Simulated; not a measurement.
Input:

Input:
```yaml
crystal:
  periodic: [false, false, false]
  atoms:
    - {symbol: B, position_ang: [0.61577597, 0.42487701, 0.03058209]}
    - {symbol: N, position_ang: [-0.49557235, -0.32902578, -0.02413851]}
    - {symbol: H, position_ang: [1.77140185, 0.01022503, 0.04350638]}
    - {symbol: H, position_ang: [-1.38127524, 0.16857038, -0.02744730]}
basis:
  gaussian:
    orbitals: def2-SVP
total_charge: -1
magnetization: {spin_polarized: true, initial_magnetization: 1}
correlation: {method: ccsd_t, electrons: outside_noble_gas}
```

Question: What final total energy does it print?

Answer: -80.44077 Eh (CCSD(T)/def2-SVP). The basis has 38 functions.
